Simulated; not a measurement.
An input meant for Co(methallyl)(CO)3 (C7H7CoO3) (charge 0, singlet).

```yaml
crystal:
  periodic: [false, false, false]
  atoms:
    - {symbol: Co, position_ang: [-0.172967, 0.283925, -0.898273]}
    - {symbol: C, position_ang: [-1.346960, -0.037062, 0.829225]}
    - {symbol: C, position_ang: [0.123306, -0.126550, 1.077207]}
    - {symbol: C, position_ang: [0.710804, -1.256805, 1.248230]}
    - {symbol: C, position_ang: [0.687287, 1.253658, 0.839452]}
    - {symbol: H, position_ang: [-1.923429, 0.902809, 1.022912]}
    - {symbol: H, position_ang: [-1.903339, -1.037574, 0.969246]}
    - {symbol: H, position_ang: [0.848856, -1.427179, 2.570153]}
    - {symbol: H, position_ang: [0.348725, -2.488591, 0.880950]}
    - {symbol: H, position_ang: [1.859967, -1.517616, 1.031081]}
    - {symbol: H, position_ang: [0.226472, 2.242385, 1.033369]}
    - {symbol: H, position_ang: [2.012693, 0.965312, 0.934049]}
    - {symbol: C, position_ang: [1.188639, 0.253902, -1.682906]}
    - {symbol: O, position_ang: [2.374782, 0.294858, -2.230858]}
    - {symbol: C, position_ang: [-1.142760, 1.955475, -1.570453]}
    - {symbol: O, position_ang: [-1.765762, 2.742425, -2.010354]}
    - {symbol: C, position_ang: [-0.995742, -0.977237, -1.781813]}
    - {symbol: O, position_ang: [-1.512377, -1.688042, -2.497946]}
basis:
  gaussian: {orbitals: def2-mTZVP}
hamiltonian: {xc: {name: r2SCAN}, pseudopotentials: {relativity: none}}
accuracy: high
scf: {omitted_lower_state_checks: [starts]}
relax: {f_tol: 0.001, max_steps: 3}
output: {forces: true}
```

```sh
$ dft run in.yaml --threads 2 --pin off --events-out ev --progress --plain --max-ram 32768MiB --backend cuda --devices 0, --max-vram 18GiB
```

Predict how the program answers.

The SCF steps converged, but the relaxation ran out of steps. The relaxation is allowed too few steps for its threshold.
```
Functional definition: r2SCAN
5722 factors; integrals over basis functions are off by at most 2.9e-9 eV
mean field evaluation 1: about -51114.0309 eV, gradient 1.0e2 eV
mean field evaluation 2: about -50684.2924 eV, gradient 4.7e2 eV
mean field evaluation 4: about -51110.8394 eV, gradient 1.5e2 eV
mean field evaluation 8: about -51134.7787 eV, gradient 2.5e-1 eV
mean field -51134.77876733 eV, -1879.1684593016 hartree, gradient 2.1e-8 eV, S^2 0.000000; 0 other end points of the search recorded, 0 dependent functions left out
reference -51134.77876851 eV, -1879.1684593448 hartree; 50, 50 occupied and 209, 209 virtual orbitals, 5722 factors
relax step   1: F+E_penalty+E_count = -51134.77876733 eV  Δ(F+E_penalty+E_count) = +0.000e0 eV  max|allowed force component| = 1.316e1 eV/Å  Δτ_max = 0.0000 Å  (66 SCF iters, accepted)
5724 factors; integrals over basis functions are off by at most 3.3e-9 eV
mean field evaluation 16: about -51139.5324 eV, gradient 1.2e0 eV
mean field -51139.55384307 eV, -1879.3439400984 hartree, gradient 1.7e-8 eV, S^2 0.000000; 0 other end points of the search recorded, 0 dependent functions left out
reference -51139.55384425 eV, -1879.3439401417 hartree; 50, 50 occupied and 209, 209 virtual orbitals, 5724 factors
relax step   2: F+E_penalty+E_count = -51139.55384307 eV  Δ(F+E_penalty+E_count) = -4.775e0 eV  max|allowed force component| = 6.303e0 eV/Å  Δτ_max = 0.1938 Å  (58 SCF iters, accepted)
5725 factors; integrals over basis functions are off by at most 4.2e-9 eV
mean field evaluation 32: about -51140.2419 eV, gradient 2.5e-8 eV
mean field -51140.24194456 eV, -1879.3692273615 hartree, gradient 3.0e-8 eV, S^2 0.000000; 0 other end points of the search recorded, 0 dependent functions left out
reference -51140.24194574 eV, -1879.3692274048 hartree; 50, 50 occupied and 209, 209 virtual orbitals, 5725 factors
relax step   3: F+E_penalty+E_count = -51140.24194456 eV  Δ(F+E_penalty+E_count) = -6.881e-1 eV  max|allowed force component| = 4.017e0 eV/Å  Δτ_max = 0.1514 Å  (49 SCF iters, accepted)
Error: geometry relaxation did not converge after 3 steps: max|allowed force component| = 4.02e0 eV/Å (threshold 1.0e-3). Raise `relax.max_steps` over both its present limit and 3, loosen `relax.f_tol`, or start from a geometry closer to equilibrium. Where this run's directory can be resumed (`checkpoint.write`), a resume goes on for up to `relax.max_steps` more
```

Time and hardware: the run behind this (18 atoms in its input) lasted 59 s of wall time on one NVIDIA H100 GPU, with 2 threads of AMD EPYC 7R13. The host and GPU were shared with other jobs. The program was a development build.
